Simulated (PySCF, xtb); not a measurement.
Two structures of CH3AlF2

Structure I is `F[CH2][AlH][F]`, a singlet and structure II is a singlet given by its coordinates. Both are isolated molecules in the gas phase, relaxed with PBE0-D3(BJ)/def2-SVP; the shapes shown needn't be the lowest conformers.

I (Å):

| atom | x (Å) | y (Å) | z (Å) |
| --- | --- | --- | --- |
| C | 0.5780 | -0.9321 | 0.1987 |
| Al | 0.5283 | 1.0056 | -0.1806 |
| F | 0.7057 | -1.7036 | -0.9399 |
| F | 0.7231 | 1.5497 | -1.7414 |
| H | 1.4127 | -1.1671 | 0.8897 |
| H | 0.3134 | 2.0952 | 0.9441 |
| H | -0.3365 | -1.2413 | 0.7436 |

II (Å):

```
atom    x (Å)    y (Å)    z (Å)
   C  -0.3980   1.1138   0.6834
  Al  -0.3592  -0.5741  -0.2733
   F   1.0137   0.5657   0.5579
   F  -0.2172  -0.4980  -1.9330
   H  -0.5759   1.2172   1.7612
   H  -0.4705  -1.9752   0.4302
   H  -0.3726   2.0920   0.1871
```

Close contacts (Å): C1–Al2 1.94, C1–F3 1.52, Al2–F3 1.97, Al2–F4 1.67, C1–H5 1.10, C1–H7 1.10, Al2–H6 1.57.

Runs give these differences E(II) − E(I): GFN2-xTB −5.3 kcal/mol; HF/STO-3G −1.4 kcal/mol (at GFN2-xTB geometries); r2SCAN-D4/def2-SVP −5.8 kcal/mol (at GFN2-xTB geometries).

Task: Estimate E(II) − E(I) at the level CCSD(T)/def2-SVP + ΔMP2/def2-TZVPP.

Result: Calculated at CCSD(T)/def2-SVP + ΔMP2/def2-TZVPP: E(II) − E(I) = −2.3 kcal/mol, so structure II lies lower.

How the difference moves with the method:

```json
{"level": "GFN2-xTB", "geometry": "GFN2-xTB", "E(II) − E(I) (kcal/mol)": "−5.3", "departure from the last row (kcal/mol)": "−3.0", "job, with rough time for the two": "optimisation"}
{"level": "HF/STO-3G", "geometry": "GFN2-xTB", "E(II) − E(I) (kcal/mol)": "−1.4", "departure from the last row (kcal/mol)": "+0.9", "job, with rough time for the two": "single point, 1.6 s"}
{"level": "r2SCAN-D4/def2-SVP", "geometry": "GFN2-xTB", "E(II) − E(I) (kcal/mol)": "−5.8", "departure from the last row (kcal/mol)": "−3.5", "job, with rough time for the two": "single point, 14 s"}
{"level": "PBE0-D3(BJ)/def2-SVP", "geometry": "PBE0-D3(BJ)/def2-SVP", "E(II) − E(I) (kcal/mol)": "−1.3", "departure from the last row (kcal/mol)": "+1.0", "job, with rough time for the two": "optimisation, 93 s"}
{"level": "HF/def2-SVP", "geometry": "PBE0-D3(BJ)/def2-SVP", "E(II) − E(I) (kcal/mol)": "−0.9", "departure from the last row (kcal/mol)": "+1.4", "job, with rough time for the two": "part of the CCSD(T) run"}
{"level": "MP2/def2-SVP", "geometry": "PBE0-D3(BJ)/def2-SVP", "E(II) − E(I) (kcal/mol)": "−3.3", "departure from the last row (kcal/mol)": "−1.0", "job, with rough time for the two": "part of the CCSD(T) run"}
{"level": "CCSD(T)/def2-SVP", "geometry": "PBE0-D3(BJ)/def2-SVP", "E(II) − E(I) (kcal/mol)": "−3.4", "departure from the last row (kcal/mol)": "−1.1", "job, with rough time for the two": "single point"}
{"level": "CCSD(T)/def2-SVP + ΔMP2/def2-TZVPP", "geometry": "PBE0-D3(BJ)/def2-SVP", "E(II) − E(I) (kcal/mol)": "−2.3", "departure from the last row (kcal/mol)": "", "job, with rough time for the two": "single point, 35 s"}
```

The levels shown agree on the order. The largest departure from CCSD(T)/def2-SVP + ΔMP2/def2-TZVPP is that of r2SCAN-D4/def2-SVP, 3.5 kcal/mol. No reliable frequencies are at hand for I, so it isn't confirmed as a minimum. The last row adds to CCSD(T) the change of the MP2 difference between the two basis sets, here +1.1 kcal/mol.

The correlated steps freeze 8 core orbitals. Codes used: PySCF 2.14.0, xtb 6.7.1; the last row on 2 threads of Intel(R) Xeon(R) Processor @ 2.70GHz on a shared host.
